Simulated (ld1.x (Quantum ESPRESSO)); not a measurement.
# LDA (PZ) TM dataset for oxygen, scalar-relativistic all-electron reference.

ld1.x (Quantum ESPRESSO) 7.5 was run on this input:

```
&input
   title='O', zed=8., rel=1, dft='PZ', iswitch=3,
   config='[He] 2s2 2p2',
   nld=2, rlderiv=1.35, eminld=-6.0, emaxld=5.0, deld=0.02
 /
 &inputp
   pseudotype=2, tm=.true., lloc=1,
   nlcc=.true.,
   file_pseudopw='O.UPF', file_wfcaegen='ae.wfc', file_wfcncgen='nc.wfc', file_beta='beta', file_chi='chi'
 /
2
2S  1  0   2.00   0.00  0.95  0.95  0.0
2P  2  1   2.00   0.00  1.25  1.25  0.0
 &test
   configts(1)='2s2 2p2'
 /
```

Command:

```bash
ld1.x < O.in > O.out
```

Resulting log (shortened: banner, matrices, multipoles, cross overlaps and the repeated all-electron block are left out):

```
Program LD1 v.7.5
     --------------------------- All-electron run ----------------------------

     O
     scalar relativistic calculation

     atomic number is  8.00
     dft =PZ   lsd =0 sic =0 latt =0  beta=0.20 tr2=1.0E-14
     Exchange-correlation= PZ
                           (   1   1   0   0   0   0   0)
     mesh =1095 r(mesh) =  99.04343 a.u. xmin = -7.00 dx = 0.01250
     1 Ry =  13.60569312 eV, c = 137.03599908

     n l     nl                  e(Ry)          e(Ha)          e(eV)
     1 0     1S 1( 2.00)       -40.7090       -20.3545      -553.8736
     2 0     2S 1( 2.00)        -4.2642        -2.1321       -58.0170
     2 1     2P 1( 2.00)        -3.1862        -1.5931       -43.3505

     final scf error:  4.6E-15 reached in  32 iterations

     Etot =    -145.353407 Ry,     -72.676704 Ha,   -1977.633852 eV

     Ekin =     144.984012 Ry,      72.492006 Ha,    1972.607976 eV
     Encl =    -330.152413 Ry,    -165.076207 Ha,   -4491.952422 eV
     Eh   =      53.356572 Ry,      26.678286 Ha,     725.953151 eV
     Exc  =     -13.541578 Ry,      -6.770789 Ha,    -184.242558 eV

     normalization and overlap integrals

     s(1S/1S) =  1.000000  <r> =   0.2005  <r2> =    0.0543  r(max) =   0.1298
     s(2S/2S) =  1.000000  <r> =   1.0337  <r2> =    1.2711  r(max) =   0.8357
     s(2P/2P) =  1.000000  <r> =   1.0006  <r2> =    1.2505  r(max) =   0.7375

     ------------------------ End of All-electron run ------------------------

     --------------------- Generating NC pseudopotential ---------------------

      Generating local pot.: lloc=1, matching radius rcloc =   1.2500

      Computing core charge for nlcc:

       r > 0.36 : true rho core
       r < 0.36 : rho core = a sin(br)/r    a=  10.63  b=   7.22

      Integrated core pseudo-charge :   0.76

      Wfc   2S  rcut= 0.947  Using Troullier-Martins method

     ------------------- End of pseudopotential generation -------------------

     Computing logarithmic derivative in   1.35233
     Computing logarithmic derivative in   1.35233
     Computing the partial wave expansion
     R is outside the sphere for l=    0 j= 0.00
       no projector for channel:   1

     ---------------------- Testing the pseudopotential ----------------------

     O
     scalar relativistic calculation

     atomic number is  8.00   valence charge is  6.00
     dft =PZ   lsd =0 sic =0 latt =0  beta=0.20 tr2=1.0E-14
     mesh =1095 r(mesh) =  99.04343 xmin = -7.00 dx = 0.01250

     n l     nl             e AE (Ry)        e PS (Ry)    De AE-PS (Ry)
     1 0     2S   1( 2.00)       -4.26417       -4.26422        0.00005
     2 1     2P   1( 2.00)       -3.18620       -3.18622        0.00001

     eps = 5.6E-15  iter = 14

     Etot =    -145.353407 Ry,     -72.676704 Ha,   -1977.633852 eV
     Etotps =   -29.441039 Ry,     -14.720520 Ha,    -400.565746 eV

     Ekin =      16.491708 Ry,       8.245854 Ha,     224.381120 eV
     Encl =     -58.562898 Ry,     -29.281449 Ha,    -796.788815 eV
     Ehrt =      14.219351 Ry,       7.109676 Ha,     193.464127 eV
     Ecxc =      -6.222755 Ry,      -3.111378 Ha,     -84.664899 eV
     (Ecc =      -1.545089 Ry,      -0.772545 Ha,     -21.022011 eV)
     Epseu=       4.633554 Ry,       2.316777 Ha,      63.042720 eV

     ---------------------- End of pseudopotential test ----------------------
```

Generation and configuration tests took about 0.79 s on one core of a shared server CPU.

Transferability test of the new file with ld1.x, input:

```
&input
   title='O', zed=8., rel=1, dft='PZ', iswitch=2,
   config='[He] 2s2 2p2'
 /
 &test
   file_pseudo='O.UPF', nconf=10,
   configts(1)='2s2 2p2',
   configts(2)='2s2 2p4',
   configts(3)='2s2 2p3',
   configts(4)='2s2 2p1',
   configts(5)='2s1 2p5',
   configts(6)='2s2 2p4.3',
   configts(7)='2s0 2p6',
   configts(8)='2s2 2p3.5',
   configts(9)='2s2 2p2', lsdts(9)=1,
   configts(10)='2s2 2p4', lsdts(10)=1
 /
```

```bash
ld1.x < O.test.in > O.test.out
```

Pseudopotential blocks of its output, shortened (energy terms left out):

```
     ---------------------- Testing the pseudopotential ----------------------

     n l     nl             e AE (Ry)        e PS (Ry)    De AE-PS (Ry)
     1 0     2S   1( 2.00)       -4.26417       -4.26422        0.00005
     2 1     2P   1( 2.00)       -3.18620       -3.18622        0.00001

     eps = 5.1E-15  iter = 14

     Etot =    -145.353407 Ry,     -72.676704 Ha,   -1977.633852 eV
     Etotps =   -29.441039 Ry,     -14.720520 Ha,    -400.565746 eV

     ---------------------- End of pseudopotential test ----------------------

          ---------------------- Testing the pseudopotential ----------------------

     n l     nl             e AE (Ry)        e PS (Ry)    De AE-PS (Ry)
     1 0     2S   1( 2.00)       -1.74582       -1.73953       -0.00628  !
     2 1     2P   1( 4.00)       -0.67608       -0.67479       -0.00129

     eps = 2.4E-15  iter = 23

     Etot =    -149.049789 Ry,     -74.524894 Ha,   -2027.925687 eV
     Etotps =   -33.138796 Ry,     -16.569398 Ha,    -450.876294 eV
     dEtot_ae =      -3.696382 Ry
     dEtot_ps =      -3.697757 Ry,   Delta E=       0.001375 Ry

     ---------------------- End of pseudopotential test ----------------------

          ---------------------- Testing the pseudopotential ----------------------

     n l     nl             e AE (Ry)        e PS (Ry)    De AE-PS (Ry)
     1 0     2S   1( 2.00)       -2.89559       -2.89268       -0.00291
     2 1     2P   1( 3.00)       -1.80713       -1.80833        0.00120

     eps = 8.6E-16  iter = 12

     Etot =    -147.830923 Ry,     -73.915462 Ha,   -2011.342178 eV
     Etotps =   -31.919930 Ry,     -15.959965 Ha,    -434.292767 eV
     dEtot_ae =      -2.477516 Ry
     dEtot_ps =      -2.478890 Ry,   Delta E=       0.001374 Ry

     ---------------------- End of pseudopotential test ----------------------

          ---------------------- Testing the pseudopotential ----------------------

     n l     nl             e AE (Ry)        e PS (Ry)    De AE-PS (Ry)
     1 0     2S   1( 2.00)       -5.81386       -5.80991       -0.00395
     2 1     2P   1( 1.00)       -4.78017       -4.76490       -0.01527  !

     eps = 7.3E-15  iter =  9

     Etot =    -141.387157 Ry,     -70.693579 Ha,   -1923.670271 eV
     Etotps =   -25.480589 Ry,     -12.740295 Ha,    -346.681079 eV
     dEtot_ae =       3.966250 Ry
     dEtot_ps =       3.960450 Ry,   Delta E=       0.005800 Ry

     ---------------------- End of pseudopotential test ----------------------

          ---------------------- Testing the pseudopotential ----------------------

     n l     nl             e AE (Ry)        e PS (Ry)    De AE-PS (Ry)
     1 0     2S   1( 1.00)       -1.77955       -1.77073       -0.00882  !
     2 1     2P   1( 5.00)       -0.70544       -0.70408       -0.00136

     eps = 7.7E-15  iter = 20

     Etot =    -147.977870 Ry,     -73.988935 Ha,   -2013.341482 eV
     Etotps =   -32.073094 Ry,     -16.036547 Ha,    -436.376672 eV
     dEtot_ae =      -2.624462 Ry
     dEtot_ps =      -2.632054 Ry,   Delta E=       0.007592 Ry

     ---------------------- End of pseudopotential test ----------------------

          ---------------------- Testing the pseudopotential ----------------------

     n l     nl             e AE (Ry)        e PS (Ry)    De AE-PS (Ry)
     1 0     2S   1( 2.00)       -1.45416       -1.44742       -0.00674  !
     2 1     2P   1( 4.30)       -0.39424       -0.39251       -0.00173

     eps = 2.4E-15  iter = 17

     Etot =    -149.209566 Ry,     -74.604783 Ha,   -2030.099569 eV
     Etotps =   -33.298125 Ry,     -16.649063 Ha,    -453.044073 eV
     dEtot_ae =      -3.856159 Ry
     dEtot_ps =      -3.857086 Ry,   Delta E=       0.000927 Ry

     ---------------------- End of pseudopotential test ----------------------

          ---------------------- Testing the pseudopotential ----------------------

     n l     nl             e AE (Ry)        e PS (Ry)    De AE-PS (Ry)
     1 0     2S   1( 0.00)       -1.81159       -1.79973       -0.01186  !
     2 1     2P   1( 6.00)       -0.73313       -0.73129       -0.00184

     eps = 1.8E-15  iter = 18

     Etot =    -146.901590 Ry,     -73.450795 Ha,   -1998.697947 eV
     Etotps =   -31.005546 Ry,     -15.502773 Ha,    -421.851941 eV
     dEtot_ae =      -1.548182 Ry
     dEtot_ps =      -1.564506 Ry,   Delta E=       0.016324 Ry

     ---------------------- End of pseudopotential test ----------------------

          ---------------------- Testing the pseudopotential ----------------------

     n l     nl             e AE (Ry)        e PS (Ry)    De AE-PS (Ry)
     1 0     2S   1( 2.00)       -2.28990       -2.28506       -0.00484
     2 1     2P   1( 3.50)       -1.20764       -1.20757       -0.00007

     eps = 6.4E-15  iter = 15

     Etot =    -148.581903 Ry,     -74.290952 Ha,   -2021.559778 eV
     Etotps =   -32.671245 Ry,     -16.335622 Ha,    -444.514931 eV
     dEtot_ae =      -3.228496 Ry
     dEtot_ps =      -3.230206 Ry,   Delta E=       0.001710 Ry

     ---------------------- End of pseudopotential test ----------------------

          ---------------------- Testing the pseudopotential ----------------------

     n l     nl             e AE (Ry)        e PS (Ry)    De AE-PS (Ry)
     1 0     2S   1( 1.00)       -4.38318       -4.38924        0.00606  !
     2 1     2P   1( 2.00)       -3.31246       -3.31632        0.00386
     1 0     2S   2( 1.00)       -4.06700       -4.05845       -0.00855  !
     2 1     2P   2( 0.00)       -2.97813       -2.97194       -0.00619  !

     eps = 7.0E-15  iter = 12

     Etot =    -145.517591 Ry,     -72.758796 Ha,   -1979.867692 eV
     Etotps =   -29.609876 Ry,     -14.804938 Ha,    -402.862881 eV
     dEtot_ae =      -0.164184 Ry
     dEtot_ps =      -0.168836 Ry,   Delta E=       0.004652 Ry

     ---------------------- End of pseudopotential test ----------------------

          ---------------------- Testing the pseudopotential ----------------------

     n l     nl             e AE (Ry)        e PS (Ry)    De AE-PS (Ry)
     1 0     2S   1( 1.00)       -1.82991       -1.82713       -0.00278
     2 1     2P   1( 3.00)       -0.75735       -0.75841        0.00106
     1 0     2S   2( 1.00)       -1.61232       -1.60112       -0.01120  !
     2 1     2P   2( 1.00)       -0.54973       -0.54487       -0.00486

     eps = 6.1E-15  iter = 25

     Etot =    -149.153353 Ry,     -74.576676 Ha,   -2029.334747 eV
     Etotps =   -33.245298 Ry,     -16.622649 Ha,    -452.325318 eV
     dEtot_ae =      -3.799946 Ry
     dEtot_ps =      -3.804258 Ry,   Delta E=       0.004313 Ry

     ---------------------- End of pseudopotential test ----------------------
```
